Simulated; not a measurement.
Values are calculated unless marked as measured or tabulated.
Problem. All-electron atom: U90+ in [He]. Level of theory: Dirac Kohn-Sham, PBE, spin-unpolarised, spherical densities, finite nucleus; Fermi nuclear charge, rms radius 5.8571 fm (a radial shooting solver on a logarithmic mesh with Libxc functionals). Some entries of the table are withheld. Estimate them.

orbital,occ.,eigenvalue (hartree),<r^2> (bohr^2),<r> (bohr)
1s1/2,2,-4757.520,0.0002592,0.01359
2s1/2,0,-1215.595,0.003525,0.05409
2p1/2,0,(1),(2),0.04331
2p3/2,0,(3),(4),0.05267

Solution. 
(1) 2p1/2 eigenvalue (hartree): -1208.935
(2) 2p1/2 <r^2> (bohr^2): 0.002366
(3) 2p3/2 eigenvalue (hartree): -1049.734
(4) 2p3/2 <r^2> (bohr^2): 0.003356

The calculation behind this took 0.02 s (wall time) on one thread (processor not recorded).
